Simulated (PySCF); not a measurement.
CBrF2, charge +1, singlet, at a GFN2-xTB geometry (a state made from the parent by changing its charge). Base run: TPSS/STO-3G (PySCF).

PySCF was given this input:
```python
from pyscf import gto, scf, dft

mol = gto.M(
    atom='''
F    -1.55699791   -1.01206517    0.07374414
C    -0.85015423    0.02709998    0.00640006
F    -1.49079797    1.10534875   -0.09839782
Br    0.92945966   -0.02863292    0.00524237
''',
    basis='sto-3g',
    charge=1,
    verbose=4,
    symmetry=True,
)

mf = dft.RKS(mol)
mf.xc = 'tpss'
mf.kernel()
mf.analyze()
```

Variants of this job, named by their change:

```
change                     ΔE vs base (mEh)  point group used  SCF cycles        outcome
-------------------------  ----------------  ----------------  ----------  -------------
base                                  0.000                Cs           9      converged
irrep_nelec = A':36 A":22                 -                 -          50  not converged
symmetry = off                        0.000                C1          10      converged
irrep_nelec = A':40 A":18                 -                 -          50  not converged
```
